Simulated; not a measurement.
Values are calculated unless marked as measured or tabulated.
All-electron atom: Li2+ in 1s1. Level of theory: scalar-relativistic Kohn-Sham, TASK exchange with Perdew-Wang LDA correlation, spin-polarised, spherical densities, finite nucleus; open shells are filled with parallel spins first; meta-GGA in the generalised Kohn-Sham scheme; Fermi nuclear charge, rms radius 2.444 fm (a radial shooting solver on a logarithmic mesh with Libxc functionals).

Normalised radial functions P(r) = r R(r), r in bohr:

| r | 1s up |
|---|---|
| 0.02275 | 0.2221 |
| 0.02846 | 0.2732 |
| 0.03561 | 0.3345 |
| 0.04491 | 0.4101 |
| 0.05618 | 0.4959 |
| 0.07029 | 0.5945 |
| 0.08864 | 0.7093 |
| 0.1109 | 0.8297 |
| 0.1387 | 0.9541 |
| 0.175 | 1.0783 |
| 0.2189 | 1.1812 |
| 0.2739 | 1.2516 |
| 0.3454 | 1.2720 |
| 0.4321 | 1.2256 |
| 0.5406 | 1.1069 |
| 0.6817 | 0.9145 |
| 0.8529 | 0.6861 |
| 1.067 | 0.4536 |
| 1.346 | 0.2501 |
| 1.684 | 0.1153 |

1s up: eigenvalue -106.64 eV, 0 radial nodes, <r> = 0.501 bohr, 90 % of the charge inside 0.890 bohr.

Timing: the run behind this took 0.02 s of wall time on one thread (processor not recorded).
